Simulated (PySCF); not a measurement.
**A survey of 33S NMR shifts**

- coordinates at the GFN2-xTB level
- shielding tensors at PBE0/pcSseg-1 (GIAO)
- program: PySCF 2.14.0 with density-fitted response routines
- relativity neglected, equivalent nuclei averaged, no solvent model, single conformer

Shieldings were converted by a linear fit to measured shifts: 33S (scatter 33.3 ppm rms vs sulfate, solution or neat liquid). A few per cent of atoms miss by over 2 rms, more outside the fitted compound classes.

Q: Give the 33S shifts of `CS[Si@H](C)SC1(C)CC1`, `O=C1C[S@@](=O)[C@H]1S[SiH3]`, `CS[Si@@H]1C[C@H]1SC(C)C`, `CS[C@]1([SiH3])CCCSC1`, `C=C[C@@H]1C[Si@@H]1S`.

A: 
| compound | environment | δ (ppm) |
| --- | --- | --- |
| [CH3:1][S:2][Si@H:3]([CH3:4])[S:5][C:6]1([CH3:7])[CH2:8][CH2:9]1 | S5: sulfur bonded to C, Si | -352 |
| [CH3:1][S:2][Si@H:3]([CH3:4])[S:5][C:6]1([CH3:7])[CH2:8][CH2:9]1 | S2: sulfur bonded to C, Si | -487 |
| [O:1]=[C:2]1[CH2:3][S@@:4](=[O:5])[C@H:6]1[S:7][SiH3:8] | S4: sulfoxide sulfur | -27 |
| [O:1]=[C:2]1[CH2:3][S@@:4](=[O:5])[C@H:6]1[S:7][SiH3:8] | S7: sulfur bonded to C, Si | -449 |
| [CH3:1][S:2][Si@@H:3]1[CH2:4][C@H:5]1[S:6][CH:7]([CH3:8])[CH3:9] | S6: sulfide sulfur | -230 |
| [CH3:1][S:2][Si@@H:3]1[CH2:4][C@H:5]1[S:6][CH:7]([CH3:8])[CH3:9] | S2: sulfur bonded to C, Si | -492 |
| [CH3:1][S:2][C@:3]1([SiH3:4])[CH2:5][CH2:6][CH2:7][S:8][CH2:9]1 | S2: sulfide sulfur | -345 |
| [CH3:1][S:2][C@:3]1([SiH3:4])[CH2:5][CH2:6][CH2:7][S:8][CH2:9]1 | S8: sulfide sulfur | -348 |
| C=C[C@@H]1C[Si@@H]1S | sulfur bonded to Si, H | -619 |

Q: Order these by 33S shift, lowest first.
A. C=C[SiH]1CSC1
B. C[SiH2][Si@@]1([SiH3])[SiH2]CS1
C. CCC#C[SiH2]S
D. C[C@H]1[SiH2][Si@@H](S[SiH3])[SiH2]1

A: D (-613 ppm, sulfur bonded to 2 Si), C (-532 ppm, sulfur bonded to Si, H), B (-475 ppm, sulfur bonded to C, Si, in a 4-membered ring), A (-346 ppm, sulfide sulfur).

Run times: 9 timed runs behind this (PBE0/pcSseg-1 NMR shielding; inputs of 14 to 23 atoms) took 17 s to 1.9 min of wall time each (median 79 s), on one thread of various Arm Neoverse processors. The hosts were shared with other jobs.
